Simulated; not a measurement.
Basis-set extrapolation for CH$_{7}$Al$_{2}$N, SMILES `[CH3][Al]([NH2])[AlH2]` (PBE0-D4/def2-TZVP geometry, frozen core, the Gaussian-basis code of the program). Multiplicity 1, RHF reference.

|  | def2-TZVPP | def2-QZVPP |
| --- | --- | --- |
| HF | -580.309882 | -580.329021 |
| MP2 correlation | -0.553182 | -0.591539 |
| CCSD(T) correlation | -0.624083 | not run |

Energies in hartree. Use E(X) = E(∞) + A·exp(−7.88·√X) for Hartree–Fock and E(X) = E(∞) + B·X^(−2.97) for correlation, with X = 3 and 4, and add CCSD(T) minus MP2 of the smaller set to the MP2 limit.

Q: What is the CCSD(T) energy at the basis-set limit?

A: HF limit: -580.329021 + (-0.019139) × 0.13774 = -580.33166. MP2 limit: -0.591539 + (-0.038357) × 0.74074 = -0.61995. Higher-order term: -0.624083 − (-0.553182) = -0.07090. Total: -581.02251 hartree, 2.41 eV below CCSD(T)/def2-TZVPP.

Wall times of runs on this molecule (11 atoms): PBE0-D4/def2-TZVPP single point, 3.5 s; CCSD(T)/def2-TZVPP single point, 6.6 min. They ran on 2 threads of Arm Neoverse V2. The hosts were shared with other jobs. The program was a development build.
